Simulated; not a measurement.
Rg, 111 electrons, occupied as [Rn] 5f14 6d10 7s1 (a chosen configuration; the ground configuration is not known).

Calculated with a radial shooting solver on a logarithmic mesh with Libxc functionals: Dirac Kohn-Sham, revPBE, spin-unpolarised, spherical densities, point nucleus.

Energy parts (eV):
part                       energy
total                 -1261182.01
kinetic                1824486.26
electron-nucleus      -3517421.20
Hartree                 450646.48
exchange-correlation    -18893.55

Orbitals (lengths in bohr, moments of r in powers of bohr; <r^-3> diverges for s and p1/2; r(max) is where P^2 peaks):
1s1/2: occ. 2; eigenvalue (eV) -188166.4; <1/r> 187.6; <r^4> 6.450e-08; r(max) 0.005325
2s1/2: occ. 2; eigenvalue (eV) -38064.33; <1/r> 49.95; <r^4> 7.800e-06; r(max) 0.03499
2p1/2: occ. 2; eigenvalue (eV) -36841.65; <1/r> 49.51; <r^4> 4.151e-06; r(max) 0.02306
2p3/2: occ. 4; eigenvalue (eV) -26485.76; <1/r> 28.44; <r^-3> 71520; <r^4> 0.00001223; r(max) 0.03496
3s1/2: occ. 2; eigenvalue (eV) -10155.40; <1/r> 17.40; <r^4> 0.0002823; r(max) 0.1009
3p1/2: occ. 2; eigenvalue (eV) -9617.066; <1/r> 17.19; <r^4> 0.0002310; r(max) 0.09212
3p3/2: occ. 4; eigenvalue (eV) -7117.209; <1/r> 11.57; <r^-3> 19350; <r^4> 0.0005031; r(max) 0.1152
3d3/2: occ. 4; eigenvalue (eV) -6364.575; <1/r> 11.47; <r^-3> 3504; <r^4> 0.0003032; r(max) 0.08714
3d5/2: occ. 6; eigenvalue (eV) -5935.406; <1/r> 10.64; <r^-3> 2350; <r^4> 0.0003691; r(max) 0.09277
4s1/2: occ. 2; eigenvalue (eV) -2877.386; <1/r> 7.361; <r^4> 0.005330; r(max) 0.2237
4p1/2: occ. 2; eigenvalue (eV) -2625.882; <1/r> 7.208; <r^4> 0.005202; r(max) 0.2186
4p3/2: occ. 4; eigenvalue (eV) -1916.633; <1/r> 5.302; <r^-3> 5649; <r^4> 0.01016; r(max) 0.2609
4d3/2: occ. 4; eigenvalue (eV) -1551.838; <1/r> 5.134; <r^-3> 998.7; <r^4> 0.009660; r(max) 0.2469
4d5/2: occ. 6; eigenvalue (eV) -1436.973; <1/r> 4.836; <r^-3> 645.7; <r^4> 0.01135; r(max) 0.2578
4f5/2: occ. 6; eigenvalue (eV) -957.9374; <1/r> 4.621; <r^-3> 175.1; <r^4> 0.009374; r(max) 0.2111
4f7/2: occ. 8; eigenvalue (eV) -924.2924; <1/r> 4.510; <r^-3> 158.8; <r^4> 0.01010; r(max) 0.2156
5s1/2: occ. 2; eigenvalue (eV) -733.3093; <1/r> 3.379; <r^4> 0.07821; r(max) 0.4466
5p1/2: occ. 2; eigenvalue (eV) -624.0251; <1/r> 3.250; <r^4> 0.08671; r(max) 0.4522
5p3/2: occ. 4; eigenvalue (eV) -423.0012; <1/r> 2.513; <r^-3> 1593; <r^4> 0.1688; r(max) 0.5321
5d3/2: occ. 4; eigenvalue (eV) -271.3313; <1/r> 2.308; <r^-3> 253.2; <r^4> 0.2267; r(max) 0.5509
5d5/2: occ. 6; eigenvalue (eV) -242.9235; <1/r> 2.185; <r^-3> 160.1; <r^4> 0.2692; r(max) 0.5735
5f5/2: occ. 6; eigenvalue (eV) -65.2934; <1/r> 1.800; <r^-3> 31.38; <r^4> 0.6332; r(max) 0.6213
5f7/2: occ. 8; eigenvalue (eV) -59.4791; <1/r> 1.753; <r^-3> 27.90; <r^4> 0.7036; r(max) 0.6340
6s1/2: occ. 2; eigenvalue (eV) -126.1652; <1/r> 1.484; <r^4> 1.425; r(max) 0.8904
6p1/2: occ. 2; eigenvalue (eV) -88.1766; <1/r> 1.359; <r^4> 1.976; r(max) 0.9403
6p3/2: occ. 4; eigenvalue (eV) -48.0062; <1/r> 1.036; <r^-3> 292.9; <r^4> 4.812; r(max) 1.140
6d3/2: occ. 4; eigenvalue (eV) -8.0632; <1/r> 0.7430; <r^-3> 25.92; <r^4> 24.95; r(max) 1.397
6d5/2: occ. 6; eigenvalue (eV) -5.3460; <1/r> 0.6742; <r^-3> 14.46; <r^4> 40.98; r(max) 1.493
7s1/2: occ. 1; eigenvalue (eV) -8.4693; <1/r> 0.5034; <r^4> 89.94; r(max) 2.144

The highest occupied level is 6d5/2 at -5.346 eV. Summed over all electrons, <r^2> = 78.75 bohr^2, which gives a Langevin (diamagnetic) susceptibility term of -62.4 x 10^-6 cm^3/mol. The density falls to 0.001 e/bohr^3 at r = 4.36 bohr.

Time and hardware: the run behind this took 0.33 s of wall time on one thread (processor not recorded).
